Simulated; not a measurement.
Reactions of CH7AsBNSi, SMILES `NB1[SiH2]C1[AsH2]`.

Gas-phase electronic energies from the program, PBE0-D4/def2-TZVP geometries. CBS: MP2 limit from def2 TZ/QZ plus the TZ coupled-cluster correction, frozen cores. This one scheme is used for every species, atoms too. Functionals use def2-TZVPP. No spin–orbit coupling; open shells (•) take unrestricted orbitals. Spin–orbit coupling would lower the free atoms: a little for B, C, Si. Bonds to As, Se are less sure, by a few kJ/mol each and by 10 to 20 or more in all where they break to atoms, as the def2 sets lack core-valence functions. Scalar relativity is left out up to krypton. Each species was taken in one conformer, which may not be the lowest.

```
                                                           reaction  r2SCAN-D4 (kcal/mol)  CCSD/CBS(def2) (kcal/mol)  MP2/CBS(def2) (kcal/mol)  ωB97M-V (kcal/mol)
              `NB1[SiH2]C1[AsH2]` → As• + B• + C• + 7 H• + N• + Si•                 963.1                      939.0                     962.9               962.7
              `NB1[SiH2]C1[AsH2]` + H₂O → `O[AsH2]` + `NB1C[SiH2]1`                   5.0                        7.0                      10.3                 5.0
                            `NB1[SiH2]C1[AsH2]` → `B[As]1C[SiH2]N1`                   1.3                       -3.5                      -3.7                -0.6
           `NB1[SiH2]C1[AsH2]` + CH₃SH → `CS[AsH2]` + `NB1C[SiH2]1`                  -7.5                       -6.0                      -4.7                -6.6
           `NB1[SiH2]C1[AsH2]` + CH₃OH → `CO[AsH2]` + `NB1C[SiH2]1`                   2.3                        3.7                       6.1                 2.0
`NB1[SiH2]C1[AsH2]` + `BC[SiH3]` → `[SiH3]CB[AsH2]` + `NB1C[SiH2]1`                  -9.6                       -8.6                      -7.0                -8.1
                `NB1[SiH2]C1[AsH2]` + H₂ → `NB1C[SiH2]1` + `[AsH3]`                  -7.4                       -8.1                      -3.0                -8.0
     `NB1[SiH2]C1[AsH2]` + `C[SeH]` → `C[Se][AsH2]` + `NB1C[SiH2]1`                 -11.7                      -10.5                      -9.3               -10.8
```

Give the CCSD(T)/CBS values in the same order. (Best estimate.)

The program gave: 955.1, 8.0, -2.8, -5.5, 4.3, -8.2, -6.2, -10.0 kcal/mol.

Largest T1 diagnostic: 0.014, for `B[As]1C[SiH2]N1`.

Wall times of runs on species here (2 to 12 atoms): PBE0-D4/def2-TZVPP single point (15 runs), 0.05 to 4.3 s each; r2SCAN-D4/def2-TZVPP single point (15 runs), 0.2 to 6.5 s each; B97M-V/def2-TZVPP single point (13 runs), 0.15 to 12 s each; PBE0-D4/def2-TZVP relaxation (15 runs), 0.15 to 76 s each; CCSD(T)/def2-TZVPP single point (15 runs), 0.1 s to 5.8 min each; PBE0-D4/def2-TZVP vibrational analysis (13 runs), 0.15 s to 2.5 min each. They ran on 2 to 4 threads of various AMD EPYC, Arm Neoverse and Intel Xeon processors (where recorded). Some hosts were shared with other jobs. The program was a development build.
